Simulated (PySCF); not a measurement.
Write Cartesian coordinates for `[O+]#[C-]->[Pd](<-[PH3])(<-[C-]#[O+])<-[C-]#[O+]` (Pd(PH3)(CO)3) as optimised with PBE0-D3(BJ)/def2-SVP. (Singlet state.)

```xyz
11
C3H3O3PPd angstrom
Pd    -0.0828   -0.0053   -0.6951
P      0.2589   -0.0251    1.7027
H      0.7167    1.1353    2.3846
H      1.1835   -0.9236    2.3018
H     -0.8162   -0.3042    2.5900
C      1.7245    0.0104   -1.4985
O      2.7537    0.0274   -1.9853
C     -1.1064    1.6426   -1.0659
O     -1.7058    2.5831   -1.2953
C     -1.1103   -1.6463   -1.0856
O     -1.7178   -2.5798   -1.3226
```

Any rigid rotation of these coordinates is as good. Atoms count from 1 in this order. All 3 C–O bonds measure 1.139 Å. P2 (phosphorus bonded to Pd and 3 H) has angles from 96.0° to 120.9°. Pd1 (palladium bonded to 3 C and P) is distorted tetrahedral (angles from 105.2° to 113.7°). All 3 C–Pd bonds measure 1.975 to 1.978 Å.

Bonds between heavy atoms (Å): Pd1–P2 2.422, Pd1–C6 1.978, Pd1–C8 1.975, Pd1–C10 1.975, C6–O7 1.139, C8–O9 1.139, C10–O11 1.139.

Method: PBE0-D3(BJ)/def2-SVP geometry optimisation, gas phase, def2 core potentials past Kr in PySCF 2.14.0.

No frequency check.

The run took 5.6 min of wall time on an Intel Xeon Platinum 8488C with one thread, shared host with 192 logical CPUs at a one-minute load of 103, and the process peaked at 0.58 GiB of memory. This is the geometry optimisation.
